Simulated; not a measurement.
Question: Coherent X-ray form factor from a spherical all-electron density. All-electron calculation, Dirac Kohn-Sham, LDA (Slater exchange, Perdew-Wang correlation), spin-unpolarised, spherical densities, finite nucleus; Fermi nuclear charge, rms radius of each element as measured or else 0.836 A^(1/3) + 0.57 fm. Program: a radial shooting solver on a logarithmic mesh with Libxc functionals.

sin(theta)/lambda (1/angstrom),f0 (electrons)
0.05,99.220
0.1,96.982
0.15,93.558
0.2,89.322
0.25,84.659
0.3,79.898
0.4,70.944
0.5,63.347
0.6,57.123
0.8,47.745
1,41.008
1.25,34.714
1.5,29.709
2,21.914

The species is in the configuration that NIST lists as its ground one. Which atom or ion scatters so?

Answer: The rutherfordium ion Rf4+, [Rn] 5f14. Extrapolating in s^2 from the first two rows gives f0(0) = 100.0, near the electron count 100; among species with that count, the fall with angle is slower the higher Z, and the table is that of Z = 104; from so few rows the species is fixed only to a neighbour or two.

The run behind this took 0.22 s of wall time on one thread (processor not recorded).
